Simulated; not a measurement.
Geometry (Å), basis 6-31G*:
```xyz
3

B      0.00000     0.00000     0.00000
H      0.00000     0.00000     1.17438
H      0.00000     0.00000    -1.17438
```

Output of a run of the program:

```
Functional definition: PBE0
integrals: 0.00 GiB planned
203 factors; integrals over basis functions are off by at most 5.4e-4 eV
mean field: 0.04 GiB planned
mean field evaluation 1: about -695.9576 eV, gradient 6.2e0 eV
mean field evaluation 2: about -696.0936 eV, gradient 9.2e-1 eV
mean field evaluation 4: about -696.0910 eV, gradient 2.2e-1 eV
mean field evaluation 8: about -696.0911 eV, gradient 4.5e-5 eV
mean field -696.09110913 eV, -25.5808764331 hartree, gradient 4.4e-5 eV, S^2 0.000000; 0 other end points of the search recorded, 0 dependent functions left out
reference -696.09112055 eV, -25.5808768526 hartree; 3, 3 occupied and 16, 16 virtual orbitals, 203 factors
Total energy: -696.09112055 eV, -25.5808768526 hartree
```

Q: Write an input that produces this run.

A: This is not unique; one that fits is 
Input:
```yaml
crystal:
  periodic: [false, false, false]
  atoms:
    - {symbol: B, position_ang: [0.00000000, 0.00000000, 0.00000000]}
    - {symbol: H, position_ang: [0.00000000, 0.00000000, 1.17438077]}
    - {symbol: H, position_ang: [-0.00000000, -0.00000000, -1.17438077]}
basis:
  gaussian:
    orbitals: 6-31G*
hamiltonian:
  xc: {name: PBE0}
total_charge: 1
```
